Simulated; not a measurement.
Program: an electronic-structure code.

Input:

```yaml
crystal:
  lattice:
    - [6.82, 0.0, 0.0]
    - [-3.41, 5.906293, 0.0]
    - [0.0, 0.0, 14.9]
  atoms:
    - { symbol: Ti, position: [0.01451686, -0.01924333, 0.16743644] }
    - { symbol: S, position: [0.34674121, 0.20287419, 0.25909325] }
    - { symbol: S, position: [0.22710527, 0.39094372, 0.06897219] }
    - { symbol: Ti, position: [-0.00492582, 0.47969708, 0.15059099] }
    - { symbol: S, position: [0.33022488, 0.63645589, 0.24201084] }
    - { symbol: S, position: [0.23627575, 0.87795651, 0.08134578] }
    - { symbol: Ti, position: [0.52256322, 0.03060415, 0.19859203] }
    - { symbol: S, position: [0.88889701, 0.17458326, 0.26762978] }
    - { symbol: S, position: [0.68839053, 0.32471412, 0.05336994] }
    - { symbol: Ti, position: [0.53495965, 0.49044804, 0.15547713] }
    - { symbol: S, position: [0.88587371, 0.69100516, 0.25691657] }
    - { symbol: S, position: [0.68716569, 0.8256797, 0.07861226] }
    - { symbol: Cl, position: [0.65375485, 0.45820139, 0.48147023] }
    - { symbol: H, position: [0.55184809, 0.57718889, 0.4714117] }
basis:
  ecutwfc: 420.0
kpoints:
  mp_grid: { grid: [2, 2, 1] }
hamiltonian:
  xc: lda
  pseudopotentials: { kind: paw, paw: { folder: soft_1 } }
scf:
  occupations: { method: fermi_dirac, width: 0.15 }
  lower_state_search: "off"
  max_iter: 95
md:
  timestep: 0.5
  n_steps: 25
  ensemble: nve
  temperature: 2400.0
  initial_velocities: maxwell_boltzmann
  seed: 452038
  temperature_schedule: [{ n_steps: 10, end_temperature: 100.0 }]
```

Launched with:

```bash
$ dft run input.yaml --threads 1 --pin off --max-ram 3072MiB --backend cpu --events-out ev --progress --plain --runs-dir out
```

Question: What happens when this is run?

Answer: The program refused the input.

```
Error: invalid value for `md.temperature_schedule`: only applies to ensemble: nvt_langevin, nvt_nose_hoover or npt_langevin, whose set-point it moves — drop it or switch ensemble
```

Cost: the LDA dynamics run behind this (14 atoms in its input) lasted 0.11 s of wall time on one thread of AMD EPYC 9R45 (Zen 5), with a peak memory of 0.12 GiB. The host was shared, and the program was a development build.
